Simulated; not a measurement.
Isolated molecules relaxed with PBE0-D4/def2-TZVP; ΔE leaves out vibrations. CBS: MP2 limit from def2 TZ/QZ plus the TZ coupled-cluster correction, frozen cores. This one scheme is used for every species. DFT in def2-TZVPP. One conformer a species, not always the lowest.

Reaction (ligand exchange at the Si–N bond): `C=CN([SiH2]Cl)[SiH2]Cl` + `N[SiH2][SiH3]` → `[SiH3][SiH2]N[SiH2]Cl` + `C=CN[SiH2]Cl`

`C=CN([SiH2]Cl)[SiH2]Cl`:

```xyz
14

C     1.998   -0.903    0.313
C     0.831   -0.505    0.808
N    -0.245    0.037    0.083
Si   -0.038    0.562   -1.555
Cl    0.072   -1.017   -2.864
Si   -1.742    0.285    0.914
Cl   -1.756    2.066    1.941
H     2.756   -1.290    0.979
H     2.235   -0.871   -0.745
H     0.653   -0.592    1.878
H     1.216    1.329   -1.692
H    -1.238    1.351   -1.900
H    -2.832    0.333   -0.080
H    -1.909   -0.785    1.920
```

`N[SiH2][SiH3]`:

Z-matrix (Å, degrees):
```
Si
Si 1 2.341
N 1 1.724 2 108.6
H 1 1.497 2 108.1 3 -126.1
H 1 1.488 2 110.7 3 117.7
H 2 1.489 1 110.3 3 173.7
H 2 1.491 1 110.1 3 54.6
H 2 1.488 1 111.4 3 -65.4
H 3 1.008 1 119.6 2 167.4
H 3 1.007 1 119.6 2 -50.6
```

`[SiH3][SiH2]N[SiH2]Cl`:

Cartesian coordinates in Å:
```
Si 0.665 1.270 1.413
Si 0.495 -0.998 0.851
N -0.494 -1.214 -0.564
Si -0.993 -0.022 -1.679
Cl 0.445 0.443 -3.085
H -0.655 1.842 1.787
H 1.575 1.361 2.587
H 1.242 2.064 0.296
H -0.095 -1.754 1.991
H 1.867 -1.543 0.641
H -0.622 -2.172 -0.865
H -1.262 1.230 -0.939
H -2.169 -0.507 -2.433
```

`C=CN[SiH2]Cl`:

Cartesian coordinates in Å:
```
C -0.160 -0.681 2.056
C 0.143 -0.588 0.764
N -0.472 0.239 -0.164
Si 0.093 0.544 -1.751
Cl 1.610 1.938 -1.845
H 0.370 -1.378 2.689
H -0.936 -0.074 2.510
H 0.930 -1.209 0.343
H -1.193 0.833 0.221
H -1.037 1.088 -2.531
H 0.651 -0.713 -2.291
```

Problem. Is it downhill or uphill in electronic energy at CCSD(T)/CBS, and by how much? (An estimate is asked.)

Solution. Computed: Downhill: ΔE = -3.8 kcal/mol.

Problem. What do these levels give: r2SCAN-D4, CAM-B3LYP-D4, CAM-B3LYP, LC-ωPBE, CCSD/def2-SVP, MP2/def2-TZVPP? (Estimate.)

Solution. The calculation gave: r2SCAN-D4 -5.0, CAM-B3LYP-D4 -4.9, CAM-B3LYP -5.7, LC-ωPBE -5.3, CCSD/def2-SVP -4.6, MP2/def2-TZVPP -3.2 kcal/mol.

Largest T1 diagnostic among the species: 0.011.

In def2-TZVPP, CCSD(T) changes the Hartree–Fock value by +2.8 kcal/mol (the triples alone add +0.4 kcal/mol) and MP2 changes it by +3.3 kcal/mol. Leaving LDA and LC-ωPBE aside and taking each functional with its dispersion term where it has one, the values, not all of them listed here, spread over 0.9 kcal/mol, from r2SCAN0-D4 to revPBE-D4. The D4 term adds +1.3 kcal/mol with B3LYP and +0.7 kcal/mol with PBE0; it sums over pairs of atoms, weighted by their polarisabilities, and B3LYP, whose exchange is more repulsive, gets the larger term.

B3LYP here is the variant with VWN-RPA as its local correlation; programs differ in this.

Wall-clock times of runs on species here (10 to 14 atoms): revPBE-D4/def2-TZVPP single point (4 runs), 1.2 to 4.3 s each on 2 to 4 threads, plus one NVIDIA H100 GPU for one of the runs; CCSD(T)/def2-SVP single point (4 runs), 2.5 to 7 s each on 2 to 4 threads, plus one NVIDIA H100 GPU for one of the runs; PBE0-D4/def2-TZVPP single point (4 runs), 1.7 to 8 s each on 2 to 4 threads, plus one NVIDIA H100 GPU for one of the runs; r2SCAN-D4/def2-TZVPP single point (4 runs), 2.4 to 12 s each on 2 to 4 threads, plus one NVIDIA H100 GPU for one of the runs; PBE0-D4/def2-TZVP relaxation (4 runs), 18 to 84 s each on 2 to 4 threads, plus one NVIDIA H100 GPU for one of the runs; PBE0-D4/def2-TZVP vibrational analysis (3 runs), 85 s to 6.3 min each on 3 to 4 threads, plus one NVIDIA H100 GPU for one of the runs. The processor wasn't recorded. Some GPUs were shared, and the program was a development build.
